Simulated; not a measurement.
Exchange energies: the exact (Fock) value of the Kohn-Sham orbitals and density-functional approximations, in hartree. Species: Hg [Hg]; Rf4+ [Rn] 5f14; Xe [Xe]; Ba [Xe] 6s2; Re+ [Xe] 4f14 5d5 6s1. Method: non-relativistic Kohn-Sham, exchange-only LDA, spin-polarised, spherical densities, point nucleus; computed with a radial shooting solver on a logarithmic mesh with Libxc functionals. Every spin shell is full or empty, so the densities are truly spherical. Functionals are evaluated on that one density, not self-consistently.

functional        Hg      Rf4+        Xe        Ba       Re+
exact       -344.861  -526.927  -178.876  -188.909  -309.662
LDA          -331.88   -509.26   -170.45   -180.15   -297.87
PBEsol       -338.79   -518.53   -174.91   -184.80   -304.29
PW91         -345.14   -527.21   -178.85   -188.92   -310.15
PW86         -343.64   -524.52   -178.45   -188.47   -308.88
WC           -342.84   -524.10   -177.38   -187.38   -308.02
AM05         -332.55   -510.09   -170.99   -180.70   -298.52
B86b         -344.98   -526.90   -178.84   -188.90   -310.02
EV93         -343.20   -524.02   -178.20   -188.21   -308.47
TPSS         -343.49   -524.45   -178.29   -188.29   -308.71
revTPSS      -341.86   -522.37   -177.20   -187.15   -307.17
SCAN         -345.13   -526.91   -179.14   -189.16   -310.12
r2SCAN       -344.32   -525.74   -178.65   -188.64   -309.39
TASK         -338.65   -518.44   -174.93   -184.72   -304.10
MVS          -345.17   -527.13   -178.97   -188.98   -310.09

Run times: 5 timed runs behind this needed 0.27 to 0.45 s of wall time each (median 0.38 s), on one thread (processor not recorded).
